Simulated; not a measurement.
# Worked example: the barrier

An elementary step of C$_{2}$H$_{6}$BClO, closed shell (C₂H₆BClO ([CH3][O][B]([CH3])[Cl]) → C₂H₅BO ([CH3][B]1[CH2][O]1) + HCl; bonds formed: B1–C4, Cl2–H5; bonds broken: B1–Cl2, C4–H5). “Start” is the structure reached by relaxing down from the saddle towards the reactants; PBE0-D4/def2-TZVP structures. The saddle:

B1  (-0.344, -0.027, -0.064)
Cl2  (0.676, -0.033, -2.177)
O3  (-1.249, 0.954, 0.080)
C4  (0.095, 1.490, 0.249)
H5  (0.824, 0.677, -0.856)
C6  (-0.181, -1.495, 0.393)
H7  (0.294, 2.309, -0.440)
H8  (0.359, 1.709, 1.282)
H9  (-0.868, -2.139, -0.162)
H10  (0.830, -1.870, 0.242)
H11  (-0.437, -1.574, 1.454)
(Å)

Program: an electronic-structure code. Basis: def2-TZVPP and def2-QZVPP. Cores are frozen in the correlated methods.

Energies in eV:

| quantity | saddle | start |
| --- | --- | --- |
| Hartree–Fock, triple zeta (X = 3) | -17369.34476 | -17373.37733 |
| Hartree–Fock, quadruple zeta (X = 4) | -17369.92125 | -17373.95500 |
| MP2 correlation, X = 3 | -24.62405 | -23.76779 |
| MP2 correlation, X = 4 | -26.45909 | -25.59332 |
| CCSD(T) correlation, X = 3 | -26.81800 | -26.04855 |

Task: Work out the barrier at the basis limit: extrapolate Hartree–Fock as E(X) = E∞ + A exp(−7.88 √X) and the MP2 correlation as E(X) = E∞ + B X^−2.97 (the exponents that Neese and Valeev fitted for def2-TZVPP and QZVPP), then add CCSD(T) − MP2 in triple zeta.

Result: Each step is linear, so take the differences first (saddle − start): Hartree–Fock 4.03257 (X = 3) and 4.03375 (X = 4); MP2 correlation -0.85626 and -0.86577; CCSD(T) correlation -0.76945.
Two points give E∞ = E(4) + w [E(4) − E(3)], with w = 1/(exp(7.88 (2 − √3)) − 1) = 0.1377 for Hartree–Fock and w = 1/((4/3)^2.97 − 1) = 0.7407 for the correlation.
Hartree–Fock: 4.03375 + 0.1377 × 0.00118 = 4.0339 eV.
MP2 correlation: -0.86577 + 0.7407 × (-0.00951) = -0.8728 eV.
CCSD(T) − MP2: -0.76945 − (-0.85626) = 0.0868 eV.
Sum: 4.0339 + (-0.8728) + 0.0868 = 3.2479 eV, or 74.90 kcal/mol. Plain CCSD(T) in triple zeta gives 3.2631 eV, so the larger basis shifts the result by -0.0152 eV.

No T1 diagnostic of these runs exceeds 0.014.

Labels in which every atom is bracketed show which atoms are joined, not bond orders.

For scale, one of the runs: CCSD(T)/def2-TZVPP, 250 basis functions, launched by `dft run in.yaml --threads 4 --pin off --events-out ev --progress --plain --max-ram 9574MiB`. Time: 3.3 min of wall clock on 4 CPU threads of an Intel Xeon; the host was shared. Peak host memory: 5.5 GiB.
